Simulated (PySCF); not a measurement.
H₃S, SMILES [SH3+], charge +1. Heavy atoms are numbered as in [SH3+:1]. Hydrogens are named by the atom that carries them.

The structure is a stationary point at B3LYP-D3(BJ)/def2-TZVPD. The isomer is the one that the SMILES or the coordinates give; other isomers of the formula were not compared.

Method: PySCF with B3LYP/def2-TZVPD.

Mulliken values depend strongly on the basis, most of all with diffuse functions as here. ESP charges are fitted to the potential on shells at 1.4 to 2.0 van der Waals radii. Atomic charges (e), one atom of each kind:

| atom | IAO | ESP fit | Mulliken | meta-Löwdin |
|---|---|---|---|---|
| S1 (SH3) | 0.43 | (withheld) | -0.02 | 0.45 |
| H on S1 | 0.19 | (withheld) | 0.34 | 0.18 |

Q: What belongs in the gaps? (The exact figures need the calculation; the answer reports its results.)

A: 
- S1 (SH3), ESP fit: 0.40
- H on S1, ESP fit: 0.20
